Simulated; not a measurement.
`C=[CH][Al]([CH3])[CH3]` + `CCS` → `C=CSCC` + `[CH3][AlH][CH3]`  (substitution at a C–Al bond)

Isolated molecules relaxed with PBE0-D4/def2-TZVP; ΔE leaves out vibrations. CCSD(T)/CBS adds triple-zeta CCSD(T) − MP2 to the extrapolated MP2 energy (def2 sets, frozen cores). DFT in def2-TZVPP. B3LYP here is the variant with VWN-RPA as its local correlation; programs differ in this. Each species was taken in one conformer, which may not be the lowest.

| level | ΔE (kJ/mol) | difference from CCSD(T)/CBS |
| --- | --- | --- |
| PBE-D4 | 24.2 | -12.5 |
| PBE0-D4 | 29.2 | -7.5 |
| ωB97X-V | 33.6 | -3.1 |
| B2PLYP | 36.0 | -0.7 |
| r2SCAN | 28.9 | -7.8 |
| PBE0 | 31.6 | -5.1 |
| B3LYP | 36.7 | 0.0 |
| MP2/def2-TZVPP | 33.3 | -3.4 |
| SCS-MP2/def2-TZVPP | 36.4 | -0.3 |
| CCSD(T)/def2-TZVPP | 38.2 | 1.5 |
| HF/def2-QZVPP | 48.8 | 12.1 |
| MP2/def2-QZVPP | 32.4 | -4.3 |
| SCS-MP2/def2-QZVPP | 35.8 | -0.9 |
| HF/CBS(def2) | 48.8 | 12.1 |
| MP2/CBS(def2) | 31.8 | -4.9 |
| CCSD/CBS(def2) | 40.0 | 3.3 |
| CCSD(T)/CBS | 36.7 | 0 |

Largest T1 diagnostic among the species: 0.011.

From PBE to PBE0 (25 % exact exchange), in def2-TZVPP and without D4, ΔE moves by +4.4 kJ/mol. In def2-TZVPP, CCSD(T) changes the Hartree–Fock value by −10.4 kJ/mol (the triples alone add −3.2 kJ/mol) and MP2 changes it by −15.4 kJ/mol. The D4 term adds −4.9 kJ/mol with B3LYP and −2.4 kJ/mol with PBE0; it sums over pairs of atoms, weighted by their polarisabilities, and B3LYP, whose exchange is more repulsive, gets the larger term.

CCSD(T)/CBS has its own doubt, a few kJ/mol and more with outer-core shells, so smaller differences from it don't rank the levels.

Wall-clock times of runs on species here (9 to 14 atoms): PBE-D4/def2-TZVPP single point (4 runs), 1.7 to 12 s each on 2 to 4 threads, plus one NVIDIA H100 GPU for one of the runs; PBE0-D4/def2-TZVP vibrational analysis (3 runs), 50 s to 2.8 min each on 2 to 4 threads. They ran on various AMD EPYC, Arm Neoverse and Intel Xeon processors (where recorded). Some hosts and some GPUs were shared with other jobs. The program was a development build.
